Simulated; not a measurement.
Reactions of C2H7NOSn (`C[O][SnH2][CH]=N`).

Isolated molecules relaxed with PBE0-D4/def2-TZVP; ΔE leaves out vibrations. CCSD(T)/CBS adds triple-zeta CCSD(T) − MP2 to the extrapolated MP2 energy (def2 sets, frozen cores). This one scheme is used for every species, atoms too. DFT in def2-TZVPP. B3LYP here is the variant with VWN-RPA as its local correlation; programs differ in this. Open shells (•) are unrestricted, without spin–orbit coupling. Spin–orbit coupling would lower the free atoms: a little for C, O; strongly for Sn. Elements past krypton have def2 core potentials. For Br, Sn outer-core shells are correlated without core-valence functions, so the limit isn't a true one: a few kJ/mol of doubt a bond, and 10 to 20 or more in all where bonds break to atoms. Scalar relativity is left out up to krypton. One conformer a species, not always the lowest.

| reaction | MP2/CBS(def2) (kJ/mol) | PBE-D4 (kJ/mol) | PBE0-D4 (kJ/mol) | B3LYP-D4 (kJ/mol) |
| --- | --- | --- | --- | --- |
| `C[O][SnH2][CH]=N` + H₂ → `N=[CH][SnH3]` + CH₃OH | 19 | 8 | -2 | 8 |
| `C[O][SnH2][CH]=N` + `[OH][AlH2]` → `C[O][SnH3]` + `N=[CH][AlH][OH]` | -4 | -8 | -11 | -9 |
| `C[O][SnH2][CH]=N` + CH₃SH → `C[O][SnH2][S]C` + `C=N` | -87 | -76 | -80 | -79 |
| `C[O][SnH2][CH]=N` + `CN[SiH2]F` → `C[NH][SnH2][O]C` + `N=C[SiH2]F` | 65 | 66 | 67 | 68 |
| `C[O][SnH2][CH]=N` + H₂ → `C[O][SnH3]` + `C=N` | -26 | -28 | -37 | -35 |
| `C[O][SnH2][CH]=N` → `N=[CH][SnH3]` + `C=O` | 146 | 130 | 136 | 124 |
| `C[O][SnH2][CH]=N` + `[NH2][AlH][Br]` → `C[O][SnH2][Br]` + `N=[CH][AlH][NH2]` | 47 | 46 | 46 | 43 |
| `C[O][SnH2][CH]=N` → 2 C• + 7 H• + N• + O• + Sn• | 4170 | 4216 | 4107 | 4122 |
| `C[O][SnH2][CH]=N` → `C[N](C)[Sn][OH]` | -252 | -234 | -229 | -233 |
| `C[O][SnH2][CH]=N` → `N=C(O)[CH2][SnH3]` | -71 | -76 | -85 | -67 |

(1) Give the CCSD(T)/CBS values in the same order. (An estimate is asked.)

Largest T1 diagnostic: 0.017, for `C[N](C)[Sn][OH]`.

Results:

(1) Computed: 11, -7, -82, 64, -33, 136, 45, 4135, -225, -65 kJ/mol.

Wall-clock times of runs on species here (2 to 14 atoms): PBE-D4/def2-TZVPP single point (19 runs), 0.1 to 7 s each on 2 to 4 threads, plus one NVIDIA H100 GPU for 2 of the runs; PBE0-D4/def2-TZVP vibrational analysis (17 runs), 0.15 s to 4.2 min each on 2 to 4 threads. They ran on various AMD EPYC, Arm Neoverse and Intel Xeon processors (where recorded). Some hosts and some GPUs were shared with other jobs. The program was a development build.
